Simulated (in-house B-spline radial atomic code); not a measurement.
## Bk⁺: [Kr] 4d10 4f14 5s2 (5p1/2)1 (5p3/2)4 5d10 5f9 6s2 6p6 7s2 (with a hole in an inner shell)

All numbers are computed (Dirac-Hartree-Fock, average of the jj configuration; Fermi nucleus of rms radius 5.81532 fm) with an all-electron radial atomic-structure program (B-spline basis), not measured.

Z_r = [3n² - l(l+1)]/(2<r>); Z_e = n√(-2ε); the last column is Slater's effective charge. Values are occupation-weighted means over j. An effective charge above Z reflects the relativistic contraction of the inner shells.

| shell | electrons | ε (eV) | <r> (bohr) | Z_r | Z_e | Slater |
| --- | --- | --- | --- | --- | --- | --- |
| 1s | 2 | -132580 | 0.0126 | 119.03 | 98.71 | 96.70 |
| 2s | 2 | -25490 | 0.05201 | 115.37 | 86.57 | 92.85 |
| 2p | 6 | -21267 | 0.04909 | 101.85 | 79.07 | 92.85 |
| 3s | 2 | -6648.5 | 0.1356 | 99.53 | 66.32 | 85.75 |
| 3p | 6 | -5456.9 | 0.1401 | 89.23 | 60.08 | 85.75 |
| 3d | 10 | -4296.1 | 0.1296 | 81.04 | 53.31 | 75.85 |
| 4s | 2 | -1808.5 | 0.2934 | 81.81 | 46.12 | 69.25 |
| 4p | 6 | -1408.2 | 0.3153 | 72.94 | 40.69 | 69.25 |
| 4d | 10 | -971.3 | 0.3286 | 63.90 | 33.80 | 57.85 |
| 4f | 14 | -549.21 | 0.3209 | 56.09 | 25.41 | 46.45 |
| 5s | 2 | -436.38 | 0.6042 | 62.07 | 28.32 | 39.70 |
| 5p | 5 | -296.91 | 0.6859 | 53.22 | 23.36 | 39.70 |
| 5d | 10 | -155.42 | 0.7888 | 43.74 | 16.90 | 26.85 |
| 6s | 2 | -78.155 | 1.328 | 40.67 | 14.38 | 12.45 |
| 6p | 6 | -42.528 | 1.626 | 32.59 | 10.61 | 12.45 |
| 5f | 9 | -24.456 | 1.126 | 27.96 | 6.70 | 17.20 |
| 7s | 2 | -12.293 | 3.588 | 20.48 | 6.65 | 3.85 |

The least bound orbital is 7s1/2 at -12.29 eV, and it is also the most diffuse (<r> = 3.588 bohr). The part-filled 5p shell lies below the filled 7s shell in orbital energy.

For the 1s electron the small component carries 14.4 % of the norm, the zero-frequency Breit interaction raises the level by 615.7 eV, self-energy by 435.9 eV, and vacuum polarisation lowers it by 117.9 eV.

Run time: the calculation behind this took 2.3 s on one thread (processor not recorded).
